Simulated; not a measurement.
All-electron atom: Bh+ in [Rn] 5f14 6d4 7s2.

All-electron calculation, Dirac Kohn-Sham, Slater X-alpha with alpha = 0.804, spin-unpolarised, spherical densities, finite nucleus; open shells are shared between the two j in proportion to 2j + 1; Fermi nuclear charge, rms radius 5.97 fm (estimated from 0.836 A^(1/3) + 0.57 fm). Program: a radial shooting solver on a logarithmic mesh with Libxc functionals.

Energy parts (eV):
| part | energy |
|---|---|
| total | -1139780.55 |
| kinetic | 1550537.82 |
| electron-nucleus | -3083049.99 |
| Hartree | 412760.03 |
| exchange | -20028.40 |

Orbitals (lengths in bohr, moments of r in powers of bohr):
| orbital | occ. | eigenvalue (eV) | <r^2> | small-component weight |
|---|---|---|---|---|
| 1s1/2 | 2 | -169432.1 | 0.0001652 | 1.83e-01 |
| 2s1/2 | 2 | -33721.08 | 0.002363 | 4.47e-02 |
| 2p1/2 | 2 | -32803.48 | 0.001551 | 4.52e-02 |
| 2p3/2 | 4 | -24387.89 | 0.002699 | 3.53e-02 |
| 3s1/2 | 2 | -8930.072 | 0.01548 | 1.57e-02 |
| 3p1/2 | 2 | -8483.876 | 0.01360 | 1.57e-02 |
| 3p3/2 | 4 | -6468.674 | 0.01956 | 1.28e-02 |
| 3d3/2 | 4 | -5761.798 | 0.01438 | 1.27e-02 |
| 3d5/2 | 6 | -5397.299 | 0.01591 | 1.20e-02 |
| 4s1/2 | 2 | -2488.889 | 0.06983 | 6.03e-03 |
| 4p1/2 | 2 | -2273.385 | 0.06806 | 5.95e-03 |
| 4p3/2 | 4 | -1708.800 | 0.09257 | 4.81e-03 |
| 4d3/2 | 4 | -1369.390 | 0.08856 | 4.59e-03 |
| 4d5/2 | 6 | -1273.690 | 0.09572 | 4.34e-03 |
| 4f5/2 | 6 | -826.2275 | 0.08340 | 3.99e-03 |
| 4f7/2 | 8 | -798.5382 | 0.08658 | 3.89e-03 |
| 5s1/2 | 2 | -619.3903 | 0.2752 | 2.22e-03 |
| 5p1/2 | 2 | -525.4553 | 0.2879 | 2.11e-03 |
| 5p3/2 | 4 | -369.3224 | 0.3909 | 1.65e-03 |
| 5d3/2 | 4 | -231.5940 | 0.4525 | 1.42e-03 |
| 5d5/2 | 6 | -208.9101 | 0.4915 | 1.32e-03 |
| 5f5/2 | 6 | -50.5211 | 0.7760 | 8.74e-04 |
| 5f7/2 | 8 | -46.3139 | 0.8188 | 8.36e-04 |
| 6s1/2 | 2 | -108.6095 | 1.227 | 5.98e-04 |
| 6p1/2 | 2 | -77.2926 | 1.447 | 5.08e-04 |
| 6p3/2 | 4 | -48.7705 | 2.152 | 3.43e-04 |
| 6d3/2 | 1.6 | -14.9568 | 4.296 | 1.72e-04 |
| 6d5/2 | 2.4 | -12.9714 | 4.947 | 1.48e-04 |
| 7s1/2 | 2 | -15.3073 | 7.890 | 9.09e-05 |

The highest occupied level is 6d5/2 at -12.971 eV. Summed over all electrons, <r^2> = 70.22 bohr^2, which gives a Langevin (diamagnetic) susceptibility term of -55.6 x 10^-6 cm^3/mol. The electron density at the nucleus is 2.24e+07 e/bohr^3. The density falls to 0.001 e/bohr^3 at r = 4.32 bohr. For comparison, the ionisation energy in NIST's Atomic Spectra Database is 17.5 eV (semi-empirical). In exact Kohn-Sham theory the highest level is minus the ionisation energy, but local and semilocal functionals leave it too shallow, through self-interaction and a potential that decays too fast; potentials with the right tail come closer.

Beside tabulated values, note that spin-unpolarised runs miss the spin-polarisation part of the exchange energy of open shells.

The calculation behind this took 0.26 s on one thread (processor not recorded).
